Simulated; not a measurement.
Abstraction of F: Ge(CH3)F3 + GeH2F → Ge(CH3)F2 + GeH2F2

Species: Ge(CH3)F3, singlet; GeH2F `[F][GeH2]`, doublet; Ge(CH3)F2, doublet; GeH2F2 (difluorogermane) `[F][GeH2][F]`, singlet. A radical takes F: the energy is the difference in strength between two Ge–F bonds in different surroundings.

Shapes, held fixed at every level: PBE0-D4/def2-TZVP. Programs: an electronic-structure code. The zero-point and thermal change to 298 K, harmonic and unscaled (PBE0-D4/def2-TZVP), is +1.6 kJ/mol.

Task: Estimate ΔH(298 K) of this reaction.

Result: The highest level, CCSD(T)/def2-TZVPP, gives ΔH(298 K) = +9.3 kJ/mol; the levels span +1.7 to +12.9. The column of differences is taken from that level and isn't an error. No measured value is set beside it here. Open shells run unrestricted. Relativity is left out for Ge. Outer-core shells of Ge are correlated, in sets that cover them unevenly.

```json
{"level": "MP2/def2-SVP", "kind": "perturbation theory", "ΔH(298 K) (kJ/mol)": "+12.9", "less CCSD(T)/def2-TZVPP": "+3.6"}
{"level": "MP2/def2-TZVPP", "kind": "perturbation theory", "ΔH(298 K) (kJ/mol)": "+8.6", "less CCSD(T)/def2-TZVPP": "-0.7"}
{"level": "HF/def2-TZVPP", "kind": "Hartree–Fock", "ΔH(298 K) (kJ/mol)": "+12.0", "less CCSD(T)/def2-TZVPP": "+2.7"}
{"level": "r2SCAN-D4/def2-TZVPP", "kind": "meta-GGA", "ΔH(298 K) (kJ/mol)": "+2.6", "less CCSD(T)/def2-TZVPP": "-6.7"}
{"level": "r2SCAN0-D4/def2-TZVPP", "kind": "global hybrid", "ΔH(298 K) (kJ/mol)": "+6.9", "less CCSD(T)/def2-TZVPP": "-2.4"}
{"level": "wB97X-V/def2-TZVPP", "kind": "range-separated hybrid", "ΔH(298 K) (kJ/mol)": "+3.4", "less CCSD(T)/def2-TZVPP": "-5.9"}
{"level": "B2PLYP/def2-TZVPP", "kind": "double hybrid", "ΔH(298 K) (kJ/mol)": "+1.7", "less CCSD(T)/def2-TZVPP": "-7.6"}
{"level": "CCSD(T)/def2-TZVPP", "kind": "coupled cluster or CI", "ΔH(298 K) (kJ/mol)": "+9.3", "less CCSD(T)/def2-TZVPP": "0.0"}
```

Run times: 28 timed runs behind this (inputs of 4 to 8 atoms) needed 1.3 s to 2.2 min of wall time each (median 3.9 s), on 2 to 4 threads of AMD EPYC 7R13 or AMD EPYC 9R45 (where recorded), plus one NVIDIA H100 GPU for one of the runs. For example: CCSD(T)/def2-SVP single point (4 runs), 1.3 to 24 s each on 2 to 4 threads; PBE0-D4/def2-TZVP vibrational analysis (4 runs), 15 s to 2.2 min each on 2 to 4 threads. Each time covers all that its run computed. Some hosts and some GPUs were shared with other jobs. The program was a development build.
